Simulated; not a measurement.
The numbers below are computed, except where a source is named.
Problem. Coulomb parameter of the 6d shell of the rutherfordium ion Rf2+ in the model configuration [Rn] 5f14 6d1 7s1, as a second difference U = [E(n + 0.5) + E(n - 0.5) - 2 E(n)] / (0.5)^2 with all orbitals relaxed. "Bare": the charge of the atom changes with n. "Screened": the 7s shell takes up the change at fixed total charge, which measures U(6d,6d) + U(7s,7s) - 2 U(6d,7s). Code: a radial shooting solver on a logarithmic mesh with Libxc functionals. Model: scalar-relativistic Kohn-Sham, LDA (Slater exchange, Perdew-Wang correlation), spin-unpolarised, spherical densities, finite nucleus; Fermi nuclear charge, rms radius 5.95 fm (estimated from 0.836 A^(1/3) + 0.57 fm). Estimate both.

Solution. U(bare) = 9.237 eV, U(screened by 7s) = 0.315 eV, against the Slater integral F0(6d,6d) = 10.831 eV with frozen orbitals.

Time and hardware: 5 timed runs behind this needed 0.18 s of wall time each, on one thread (processor not recorded).
